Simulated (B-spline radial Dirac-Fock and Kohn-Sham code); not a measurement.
Ionisation of each subshell: Ra⁷³⁺

System: Ra⁷³⁺, [Ne] 3s2 3p3; nuclear rms radius 5.7211 fm (A = 226).

Input of the calculation (task.json; shells as n, l, electrons):

```json
{"items": [{
  "Z": 88,
  "q": 73,
  "cfg": [[1, 0, 2], [2, 0, 2], [2, 1, 6], [3, 0, 2], [3, 1, 3]],
  "A": 226,
  "rrms": 5.7211,
  "do": ["binding"]
}]}
```

Run with: `python xray_run.py task.json out`

Method: Dirac-Fock (average of configuration) total-energy differences with a finite nucleus, the Breit interaction including its frequency dependence, and self-energy and vacuum-polarisation corrections. Computed with a B-spline atomic structure program. Electron correlation is not included. Energies are counted from the vacuum level. Subshells whose hole state is unreliable or did not converge are left out.

All terms are in eV, carry their sign (relaxation lowers the binding energy) and add up to the binding energy; ⟨r⟩ is the mean radius of the orbital in the initial state.

```
subshell  −ε (Koopmans)  relaxation    Breit      QED  binding energy  ⟨r⟩ (bohr)
      1s       111276.0      -34.56  -406.12  -219.37        110616.0       0.015
      2s        25717.7       -6.55   -48.79   -36.28         25626.0       0.060
   2p3/2        21885.3       -6.94   -42.25    -4.88         21831.3       0.058
      3s        10294.9       -0.71   -12.08    -9.91         10272.2       0.147
      3p         9494.2       -0.74   -13.30    -1.50          9478.7       0.151
```

For the deepest level, K (1s), the Breit terms make up -0.367 % of the binding energy, QED -0.198 % and orbital relaxation -0.031 %.

Going to the tabulated ground configuration of the next ion removes an electron from M2,3 (3p), computed at 9478.7 eV. NIST lists 9200 ± 90 eV as the ionisation energy of this species (theoretical), -278.71 eV from the computed value. Where a p, d or f shell is open in either ion the computed value averages over both j values and all terms, while the table refers to the lowest levels; that difference holds spin-orbit splitting (largest in heavy or highly charged ions), term energies where several electrons share open shells, and correlation, and it can reach 10 % or more.
